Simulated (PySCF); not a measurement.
Isomers of C4H3F3N2S, one GFN2-xTB conformer each. Single-point energies are computed at PBE0/pcSseg-1 (PySCF, gas phase, no added dispersion term), electronic only.

Question: Rank them by PBE0/pcSseg-1 energy, lowest first (kJ/mol).
A. `Nc1nc(C(F)(F)F)cs1`
B. `Cc1nnc(C(F)(F)F)s1`
C. `CC1=C(C(F)(F)F)SN=N1`

Answer: A (0.0), B (91.8), C (119.1).

As drawn, the lowest has an N–H bond, which the highest lacks; the highest has an N–N linkage, which the lowest lacks. GFN2-xTB itself gives, in the same order: 0.0, 53.9, 67.1. Both levels put the same isomer lowest; measured from each level's own lowest isomer, the values differ by up to 52.0 kJ/mol (Cc1nnsc1C(F)(F)F: 67.1 against 119.1).

Question: Which frontier levels, dipoles and rotational constants go with these structures?

Answer: 
| SMILES | HOMO (eV, PBE0/pcSseg-1) | LUMO (eV) | dipole (D) | A, B, C (MHz) |
| --- | --- | --- | --- | --- |
| Nc1nc(C(F)(F)F)cs1 | -6.69 | -0.74 | 4.81 | 2384, 740.5, 626.6 |
| Cc1nnc(C(F)(F)F)s1 | -8.14 | -2.00 | 4.36 | 2769, 746.9, 657.8 |
| Cc1nnsc1C(F)(F)F | -7.96 | -2.26 | 1.18 | 1799, 1055, 755.3 |

Run times: 3 timed runs behind this (PBE0/pcSseg-1 NMR shielding; inputs of 13 atoms) took 28 to 43 s of wall time each, on one thread of Arm Neoverse V1 or Arm Neoverse V2 (where recorded). Some hosts were shared, so the times are rough.
